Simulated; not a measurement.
Born–Oppenheimer molecular dynamics of Cl$_{2}$H$_{2}$OSn (6 atoms, charge 0, multiplicity 1). It starts at the highest image of a converged band. Of that band: Neighbouring images differ by up to 1.6 eV, so the band resolves the path poorly. A vibrational analysis at the climbing image gives one clearly imaginary mode, 1151i cm⁻¹: a first-order saddle point.

Theory: RKS CAM-B3LYP-D4/def2-SVP.

```
ensemble                      : NVE (velocity Verlet)
time step                     : 0.5 fs
steps asked                   : 163
starting velocities drawn for : 100 K
seed                          : 7460
```

Frames 2.5 fs apart, positions in Å, forces in eV/Å.

Velocities at 0 fs (Å/ps):

```
Sn 0.43 0.61 -0.07
H 6.46 -7.90 -7.76
Cl -0.65 -0.33 0.60
O -1.47 1.23 1.97
H 5.45 -18.94 -10.63
Cl -0.45 -1.52 -0.73
```

```xyz
6
Properties=species:S:1:pos:R:3:forces:R:3 time_fs=0 energy_less_start_eV=0.000 T=100
Sn -0.344 -0.061 0.552 -0.01 0.01 -0.01
H 0.987 -0.019 1.704 0.00 0.00 0.00
Cl 2.232 0.149 0.340 0.01 0.00 0.00
O -1.104 1.491 -0.375 0.00 -0.02 0.01
H -1.347 1.311 -1.294 0.00 0.00 0.00
Cl -0.931 -1.870 -0.830 0.00 0.01 0.01
6
Properties=species:S:1:pos:R:3:forces:R:3 time_fs=2.5 energy_less_start_eV=0.013 T=76
Sn -0.343 -0.059 0.551 -0.20 -0.09 0.08
H 1.004 -0.038 1.684 0.11 0.01 0.01
Cl 2.230 0.148 0.342 0.09 0.00 0.02
O -1.107 1.494 -0.371 -0.21 -0.31 -1.01
H -1.330 1.267 -1.308 0.18 0.32 0.90
Cl -0.932 -1.874 -0.832 0.02 0.07 0.01
6
Properties=species:S:1:pos:R:3:forces:R:3 time_fs=5 energy_less_start_eV=0.009 T=84
Sn -0.343 -0.058 0.551 -0.40 -0.16 0.20
H 1.028 -0.058 1.665 0.23 0.03 -0.03
Cl 2.228 0.148 0.343 0.17 0.00 0.06
O -1.112 1.496 -0.370 0.12 -0.13 0.11
H -1.306 1.240 -1.279 -0.16 0.14 -0.35
Cl -0.933 -1.878 -0.833 0.04 0.12 0.00
6
Properties=species:S:1:pos:R:3:forces:R:3 time_fs=7.5 energy_less_start_eV=0.010 T=81
Sn -0.342 -0.057 0.551 -0.67 -0.24 0.38
H 1.065 -0.074 1.644 0.38 0.07 -0.17
Cl 2.227 0.147 0.345 0.28 -0.01 0.16
O -1.116 1.497 -0.369 0.24 -0.05 0.49
H -1.289 1.222 -1.267 -0.29 0.08 -0.84
Cl -0.934 -1.881 -0.835 0.06 0.16 -0.02
6
Properties=species:S:1:pos:R:3:forces:R:3 time_fs=10 energy_less_start_eV=-0.027 T=153
Sn -0.341 -0.055 0.551 -1.10 -0.33 0.58
H 1.127 -0.087 1.612 0.66 0.13 -0.41
Cl 2.227 0.146 0.347 0.42 -0.03 0.34
O -1.119 1.498 -0.366 -0.02 -0.44 -1.03
H -1.288 1.212 -1.294 -0.02 0.52 0.59
Cl -0.935 -1.884 -0.837 0.07 0.15 -0.08
6
Properties=species:S:1:pos:R:3:forces:R:3 time_fs=12.5 energy_less_start_eV=-0.162 T=415
Sn -0.342 -0.054 0.552 -1.86 -0.39 0.83
H 1.228 -0.093 1.555 1.16 0.22 -0.71
Cl 2.227 0.145 0.349 0.66 -0.07 0.64
O -1.123 1.498 -0.367 0.04 -0.29 -0.94
H -1.289 1.229 -1.295 -0.07 0.43 0.38
Cl -0.936 -1.887 -0.839 0.08 0.10 -0.20
6
Properties=species:S:1:pos:R:3:forces:R:3 time_fs=15 energy_less_start_eV=-0.486 T=1039
Sn -0.343 -0.053 0.553 -2.85 -0.40 1.09
H 1.399 -0.085 1.458 1.41 0.19 -0.39
Cl 2.228 0.144 0.353 1.41 -0.01 0.39
O -1.126 1.496 -0.371 0.29 0.17 0.27
H -1.297 1.271 -1.280 -0.33 0.06 -0.97
Cl -0.936 -1.890 -0.841 0.06 -0.01 -0.38
6
Properties=species:S:1:pos:R:3:forces:R:3 time_fs=17.5 energy_less_start_eV=-0.491 T=1048
Sn -0.345 -0.053 0.554 -3.01 -0.36 1.25
H 1.638 -0.072 1.360 -1.33 -0.82 4.30
Cl 2.232 0.143 0.357 4.37 1.00 -4.34
O -1.128 1.495 -0.375 0.06 0.10 -0.76
H -1.321 1.320 -1.309 -0.12 0.19 0.04
Cl -0.937 -1.893 -0.844 0.04 -0.10 -0.48
6
Properties=species:S:1:pos:R:3:forces:R:3 time_fs=20 energy_less_start_eV=-0.857 T=1748
Sn -0.349 -0.052 0.556 -2.58 -0.30 1.25
H 1.822 -0.100 1.483 -0.21 -0.44 2.30
Cl 2.243 0.144 0.354 2.72 0.60 -2.51
O -1.130 1.494 -0.382 -0.14 0.09 -1.53
H -1.352 1.378 -1.337 0.15 0.16 0.95
Cl -0.938 -1.896 -0.848 0.06 -0.11 -0.46
6
Properties=species:S:1:pos:R:3:forces:R:3 time_fs=22.5 energy_less_start_eV=-0.791 T=1629
Sn -0.355 -0.052 0.559 -2.22 -0.20 1.19
H 1.985 -0.153 1.737 0.81 0.68 -3.03
Cl 2.258 0.145 0.347 1.21 -0.52 2.69
O -1.132 1.494 -0.394 0.22 0.23 -0.09
H -1.377 1.445 -1.321 -0.11 -0.09 -0.33
Cl -0.938 -1.899 -0.853 0.08 -0.10 -0.42
6
Properties=species:S:1:pos:R:3:forces:R:3 time_fs=25 energy_less_start_eV=-0.598 T=1258
Sn -0.361 -0.051 0.562 -2.09 -0.10 1.02
H 2.191 -0.170 1.830 0.31 0.84 -3.90
Cl 2.276 0.146 0.344 1.47 -0.70 3.51
O -1.134 1.494 -0.406 0.38 0.19 0.41
H -1.408 1.508 -1.319 -0.17 -0.16 -0.67
Cl -0.938 -1.902 -0.858 0.10 -0.08 -0.38
6
Properties=species:S:1:pos:R:3:forces:R:3 time_fs=27.5 energy_less_start_eV=-1.091 T=2205
Sn -0.369 -0.051 0.566 -2.02 -0.03 0.83
H 2.414 -0.139 1.700 -0.23 0.49 -2.32
Cl 2.296 0.146 0.347 1.84 -0.35 1.89
O -1.134 1.496 -0.418 -0.04 0.24 -0.85
H -1.446 1.560 -1.346 0.32 -0.32 0.76
Cl -0.938 -1.906 -0.864 0.12 -0.04 -0.31
```

Of the whole run (82 fs, mean temperature of the second half 2606 K): The conserved energy stayed within 1.1 meV per atom of its start (net change -0.52 meV per atom), so the integration is sound. The kinetic energy rose, since the run started high on the potential surface and went downhill. It ends in pieces (ClH + ClHOSn), so much of that is their flight and rotation, not heat. A run of 0.082 ps of so small a system gives no equilibrium averages. The orbitals stay closed-shell, which can raise the energy where a bond breaks towards radicals; this wasn't checked here.

Time of the run: 7.9 min on 2 threads of Intel(R) Xeon(R) Platinum 8259CL CPU @ 2.50GHz (Skylake/Cascade Lake), on a shared host, peak memory 0.25 GiB.
